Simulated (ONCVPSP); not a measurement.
**Th (Z = 90): one change to an ONCV potential, before and after**

```
Element                 : thorium (Th)
Generator               : ONCVPSP 4.0.1
Type                    : optimised norm-conserving Vanderbilt (ONCV)
Functional              : PBE
Relativity              : fully relativistic
Frozen core             : [Xe] 4f14 5d10
Valence charge          : 12
Reference configuration : 6s2 6p6 6d2 (charge +2)
Partial waves           : 6s: rc 2.00 bohr, ncon 3, nbas 7, qcut 4.6 1/bohr, 2 projectors, debl 2.6 Ha; 6p: rc 2.00 bohr, ncon 4, nbas 7, qcut 3.6 1/bohr, 2 projectors, debl 2.1 Ha; 6d: rc 3.45 bohr, ncon 5, nbas 9, qcut 4.1 1/bohr, 2 projectors, debl 2.7 Ha; f scattering state at 0.12 Ha: rc 3.20 bohr, ncon 4, nbas 8, qcut 3.8 1/bohr, 2 projectors, debl 3.5 Ha
Local potential         : polynomial inside 1.85 bohr (lpopt 3, dvloc0 0 Ha)
Core correction         : none
```

Open shells are filled in proportion to 2j + 1.

In the f channel the program set the typed energies aside and used -0.594, 2.906 Ha (j = l + 1/2; the other j can differ).

Change: local potential polynomial inside 1.40 bohr (lpopt 5, dvloc0 -1 Ha).

Cutoffs: the cutoffs (Ha) at which the residual kinetic energy of the hardest occupied pseudo-wave falls to 1 and 0.1 mHa per electron; they do not see the model core or the augmentation charge, which bear on the density cutoff. Errors are all-electron minus pseudo energies relative to the spin-unpolarised reference configuration.

**Question.** How do hardness, ghosts and transferability respond?

**Answer.** The potential gets neither clearly harder nor softer (31 Ha and 38 Ha → 31 Ha and 38 Ha); a bound ghost appears in s, which as a rule spoils a file; the lowest positive-energy flag moves from s at 91.9 eV to p3/2 at 24.9 eV; of the 4 tests that both files solve, the error grows in 2 and shrinks in 1 by more than 15 % and 0.3 meV (median size 2.0 → 2.8 meV); the range in which the s phases agree widens (upper end 1.8 → at the end of the scan). In the separable form a ghost depends on how the local part lies against the semilocal potential of the channel, so the choice of the local part can create or remove one.

| quantity | base | changed |
| --- | --- | --- |
| cutoff, loose | 31 Ha | 31 Ha |
| cutoff, tight | 38 Ha | 38 Ha |
| bound ghosts | none | s |
| GHOST(+) flags under 300 eV | s at 91.9 eV | p3/2 at 24.9 eV, p1/2 at 62.7 eV, d5/2 at 78.6 eV, d3/2 at 88.3 eV |
| error for 6s2 6p6 6d2 7s2, meV [ΔE -19.07 eV] | -0.4 | -2.8 |
| error for 6s2 6p6 6d2 7s1, meV [ΔE -12.18 eV] | +1.0 | -0.3 |
| error for 6s2 6p6 6d1, meV [ΔE 18.77 eV] | -2.9 | -2.8 |
| error for 6s2 6p6 6d1 7s2, meV [ΔE -12.88 eV] | -14 | -17 |
| s: phases at 2.03 bohr within 0.05 rad from the reference energy up to (Ha; the scan ends near 5) | 1.8 | to the end of the scan |
| p3/2: phases at 2.03 bohr within 0.05 rad from the reference energy up to (Ha; the scan ends near 5) | 2.9 | 3.3 |
| p1/2: phases at 2.03 bohr within 0.05 rad from the reference energy up to (Ha; the scan ends near 5) | 2.6 | 1.9 |
| d5/2: phases at 3.49 bohr within 0.05 rad from the reference energy up to (Ha; the scan ends near 5) | 0.5 | 0.4 |
| d3/2: phases at 3.49 bohr within 0.05 rad from the reference energy up to (Ha; the scan ends near 5) | 0.4 | 0.4 |
| f7/2: phases at 3.25 bohr within 0.05 rad from the reference energy up to (Ha; the scan ends near 5) | -0.6 | -0.5 |
| f5/2: phases at 3.25 bohr within 0.05 rad from the reference energy up to (Ha; the scan ends near 5) | -0.6 | -0.6 |

 A true bound ghost makes a file unfit for plane-wave use even where its test errors are small: the radial tests pick states by their node count and pass the ghost by.

Of two timed runs behind this, the shorter needed 7.8 s of wall time and the longer 7.9 s, on one thread (processor not recorded).
